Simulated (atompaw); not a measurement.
PBE PAW (atompaw) dataset for silicon, non-relativistic all-electron reference.

* Element: Si
* Generator: atompaw 4.2.0.5
* Type: PAW
* Functional: PBE
* Relativity: non-relativistic
* Frozen core: [Ne]
* Valence charge: 4
* Reference configuration: 3s2 3p1 (charge +1)
* Partial waves: 3s (bound): rc 1.30 bohr; 3s channel at 0.45 Ry: rc 2.35 bohr; 3p (bound): rc 2.35 bohr; 3p channel at 0.75 Ry: rc 2.35 bohr
* Local potential: troulliermartins scheme with l = 2 at 0 Ry, radius 1.70 bohr
* Core correction: smooth core density matched at 1.80 bohr
* Augmentation charge: sinc compensation charge, radius 2.20 bohr; PAW radius 2.35 bohr; waves and projectors: custom rrkj gramschmidtortho

All-electron outer shells of the reference configuration (PBE, non-relativistic, ld1.x):

| shell | level (eV) | outermost node (bohr) | outermost maximum (bohr) |
| --- | --- | --- | --- |
| 3s | -18.99 | 0.72 | 1.75 |
| 3p | -11.67 | 0.71 | 2.04 |

Question: Is a potential produced?

Answer: No. atompaw 4.2.0.5 stopped with "atompaw: The overlap operator has at least one negative eigenvalue!": the overlap operator built from these waves and projectors is not positive definite.

Cost: the atompaw run behind this lasted 0.12 s of wall time on one thread (processor not recorded).
